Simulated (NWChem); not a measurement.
|  | SMILES | formula | geometry optimised at |
|---|---|---|---|
| A | [SiH2](F)[Si@@H](N)F | Si2NH5F2 | B3LYP/6-31G* (spherical d) |
| B | N#CC1=CCO1 | C4H3NO | PBE0/def2-SVP |
| C | N[Si](F)(F)[SiH3] | Si2NH5F2 | B3LYP/6-31G* (spherical d) |
| D | N[SiH2][SiH](F)F | Si2NH5F2 | B3LYP/6-31G* (spherical d) |

Task: Rank by dipole moment, lowest first, as NWChem gives it at PW6B95/def2-TZVP. Flexible species stand in one conformer each, which need not be the lowest.

Result: D (1.39 D), A (1.78 D), C (2.37 D), B (4.59 D)
